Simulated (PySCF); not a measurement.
Ga(F)(Me)2(OH2) (C2H8FGaO), SMILES O.[F][Ga]([CH3])[CH3] (of its parts, which are bonded in the computed structure), neutral, multiplicity 1. Atoms are numbered in the order given.

```xyz
13

Ga     0.1074     0.2220     0.0727
F      0.9849    -0.7990    -1.1651
C      0.7358    -0.1661     1.8921
H      1.1245    -1.1936     1.9631
H     -0.0654    -0.0371     2.6367
H      1.5541     0.5167     2.1691
C     -0.7370     1.7888    -0.7361
H     -1.4400     2.2795    -0.0466
H     -1.2828     1.4934    -1.6443
H      0.0284     2.5260    -1.0242
O     -1.2794    -1.4057    -0.2843
H     -1.2833    -2.0559     0.4293
H     -0.5869    -1.7101    -0.9121
```

The structure is a stationary point at PBE0-D3(BJ)/def2-SVP.

These are PySCF with B3LYP/def2-TZVP values and carry that method's errors.

ESP charges are fitted to the potential on shells at 1.4 to 2.0 van der Waals radii. Atomic charges (e):

| atom | Mulliken | Löwdin | meta-Löwdin | ESP fit |
|---|---|---|---|---|
| Ga1 | 0.62 | 0.12 | 0.84 | 1.10 |
| F2 | -0.48 | -0.21 | -0.57 | -0.55 |
| C3 | ___ | -0.50 | -0.58 | -0.95 |
| H4 | ___ | 0.13 | 0.12 | 0.19 |
| H5 | ___ | 0.13 | 0.12 | 0.19 |
| H6 | ___ | 0.13 | 0.13 | 0.21 |
| C7 | ___ | -0.49 | -0.57 | -0.82 |
| H8 | ___ | 0.13 | 0.12 | 0.16 |
| H9 | ___ | 0.13 | 0.12 | 0.19 |
| H10 | ___ | 0.13 | 0.12 | 0.17 |
| O11 | -0.53 | -0.08 | -0.58 | -0.70 |
| H12 | ___ | 0.18 | 0.36 | 0.42 |
| H13 | ___ | 0.20 | 0.37 | 0.40 |

**Question.** Some entries are withheld; supply them. (Estimate from the structure and the level; the computed values follow.)

**Answer.** 
- C3, Mulliken: -0.54
- H4, Mulliken: 0.12
- H5, Mulliken: 0.12
- H6, Mulliken: 0.13
- C7, Mulliken: -0.52
- H8, Mulliken: 0.12
- H9, Mulliken: 0.13
- H10, Mulliken: 0.12
- H12, Mulliken: 0.34
- H13, Mulliken: 0.36
